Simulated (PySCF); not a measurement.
Molecule: i-propyl bromide (SMILES CC(C)Br).

Atom-mapped SMILES (the numbers label the heavy atoms): `[CH3:1][CH:2]([CH3:3])[Br:4]`. Each H is labelled by its parent atom.

Geometry PBE0-D3(BJ)/def2-SVP throughout; GIAO in PySCF 2.14, gas phase, one conformer, non-relativistic; equivalent atoms averaged; functional PBE0.

Problem. How do the shifts δ (against TMS, HBr at the same level) depend on the basis set? (ppm; last column core-seconds on shared hosts with different chips, so compare them loosely)

Solution. 
```csv
basis set,functions,C2,C1/C3,Br4,H(C2),H(C1)/H(C3),core-s
STO-3G,40,44.1,24.1,205.5,1.79,1.00,2.7
pcSseg-0,66,49.6,31.0,478.2,3.54,1.59,2.4
6-31G,68,49.0,29.0,371.5,4.02,1.64,5.3
6-31G*,88,50.6,28.1,376.3,4.11,1.50,6.7
cc-pVDZ,104,55.4,29.2,430.0,3.93,1.43,8.3
def2-SVP,109,50.9,27.7,447.4,3.82,1.36,7.7
pcSseg-1,127,55.1,30.1,498.9,3.97,1.52,12
aug-cc-pVDZ,168,56.2,28.4,436.0,4.21,1.59,8.5
def2-TZVP,183,56.8,30.0,459.3,4.12,1.48,17
cc-pVTZ,231,55.8,29.7,458.2,4.13,1.49,14
pcSseg-2,269,57.8,30.9,501.0,4.16,1.50,30
```

Problem. Which nucleus moves most, in ppm?

Solution. Br4 (bromine bonded to C): from 205.5 ppm with STO-3G to 501.0 ppm with pcSseg-2. The smallest spread is 0.64 ppm, at H(C1)/H(C3). Proton shifts span only some 12 ppm, so a few tenths of a ppm matter as much there as several ppm in carbon.

Problem. Taking the largest basis, pcSseg-2 (269 functions), as the yardstick, rank the others by their worst heavy-atom deviation.

Solution. pcSseg-1 2.7 ppm (127 functions), pcSseg-0 22.8 ppm (66 functions), def2-TZVP 41.7 ppm (183 functions), cc-pVTZ 42.8 ppm (231 functions), def2-SVP 53.6 ppm (109 functions), aug-cc-pVDZ 65.0 ppm (168 functions), cc-pVDZ 71.0 ppm (104 functions), 6-31G* 124.7 ppm (88 functions), 6-31G 129.5 ppm (68 functions), STO-3G 295.6 ppm (40 functions).

Relativistic effects, spin–orbit coupling among them, are left out; they matter for Br and for the light atoms bonded to it.

A small basis that lands close on one nucleus may do so by chance; judge by the trend and by all nuclei.

Hardware for the timed runs behind this: one thread of AMD EPYC 9R45 or Arm Neoverse V1. The machines were shared with other jobs.
